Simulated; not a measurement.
Consider the redistribution: `CB([SiH3])Cl` + `F[Si]([SiH3])(Cl)Cl` → `CB(Cl)Cl` + `F[Si]([SiH3])([SiH3])Cl`.

Program: an electronic-structure code. Geometries: PBE0-D4/def2-TZVP. ΔE: electronic, gas phase. CCSD(T)/CBS is the MP2 limit (def2-TZVPP, def2-QZVPP) plus CCSD(T) − MP2 in def2-TZVPP, frozen cores. DFT in def2-TZVPP. B3LYP here is the variant with VWN-RPA as its local correlation; programs differ in this. HSE06 is defined as in plane-wave codes.

`CB([SiH3])Cl`:

Z-matrix (Å, degrees):
```
C
B 1 1.552
H 1 1.095 2 111.1
H 1 1.099 2 107.6 3 -114.2
H 1 1.091 2 114.7 3 125.2
Si 2 2.026 1 124.7 3 45.7
Cl 2 1.759 1 119.5 3 -134.8
H 6 1.490 2 108.9 1 -113.3
H 6 1.489 2 110.6 1 128.1
H 6 1.490 2 112.4 1 6.5
```

`F[Si]([SiH3])(Cl)Cl`:

```xyz
8

F    -1.757    1.416    0.108
Si   -0.785    0.404   -0.636
Si    0.858   -0.404    0.808
Cl    0.041    1.410   -2.204
Cl   -1.939   -1.112   -1.362
H     1.721   -1.333    0.038
H     0.204   -1.120    1.931
H     1.657    0.738    1.318
```

`CB(Cl)Cl`:

Z-matrix (Å, degrees):
```
C
B 1 1.552
H 1 1.098 2 107.7
H 1 1.091 2 112.5 3 117.4
H 1 1.091 2 112.5 3 -117.5
Cl 2 1.751 1 121.2 3 -88.9
Cl 2 1.751 1 121.2 3 89.1
```

`F[Si]([SiH3])([SiH3])Cl`:

Cartesian coordinates in Å:
```
F -1.484 -0.032 -1.691
Si -0.789 -0.165 -0.251
Si 0.905 -1.782 -0.374
Si -0.156 1.969 0.485
Cl -2.222 -0.870 1.051
H 0.331 -3.084 -0.802
H 1.513 -1.918 0.975
H 1.950 -1.349 -1.340
H 0.847 2.550 -0.446
H 0.453 1.831 1.834
H -1.348 2.852 0.558
```

Q: Is it downhill or uphill in electronic energy at CCSD(T)/CBS, and by how much? (An estimate is asked.)

A: the program gave: Nearly level: ΔE = -0.1 kJ/mol.

Q: What do these levels give: PBE-D4, BHLYP-D4, PBE, PBE0, B3LYP, HSE06, HF/def2-TZVPP, MP2/def2-TZVPP, SCS-MP2/def2-TZVPP, MP2/def2-QZVPP, MP2/CBS(def2), CCSD/CBS(def2)? (An estimate is asked.)

A: The calculation gave: PBE-D4 -9.7, BHLYP-D4 -0.2, PBE -9.9, PBE0 -7.0, B3LYP -3.8, HSE06 -7.1, HF/def2-TZVPP 3.6, MP2/def2-TZVPP -1.8, SCS-MP2/def2-TZVPP -0.8, MP2/def2-QZVPP 0.1, MP2/CBS(def2) 1.0, CCSD/CBS(def2) 1.2 kJ/mol.

Largest T1 diagnostic among the species: 0.013.

At CCSD(T), def2-SVP lies −17.3 kJ/mol from the extrapolated value and def2-TZVPP −2.8 kJ/mol. In def2-TZVPP, CCSD(T) changes the Hartree–Fock value by −6.5 kJ/mol (the triples alone add −1.4 kJ/mol) and MP2 changes it by −5.4 kJ/mol. Leaving LDA and LC-ωPBE aside and taking each functional with its dispersion term where it has one, the values, not all of them listed here, spread over 9.9 kJ/mol, from PBE-D4 to ωB97M-V.

Wall-clock times of runs on species here (7 to 11 atoms): PBE-D4/def2-TZVPP single point (4 runs), 1.2 to 4.9 s each; CCSD(T)/def2-SVP single point (4 runs), 1.1 to 5.5 s each; PBE0-D4/def2-TZVPP single point (4 runs), 1.6 to 6.5 s each; wB97M-V/def2-TZVPP single point (4 runs), 5.5 to 20 s each; PBE0-D4/def2-TZVP relaxation (4 runs), 12 s to 4.2 min each; PBE0-D4/def2-TZVP vibrational analysis (4 runs), 52 s to 7.9 min each. They ran on 2 to 4 threads of AMD EPYC 9R45 or Arm Neoverse V1 (where recorded). Some hosts were shared, and the program was a development build.
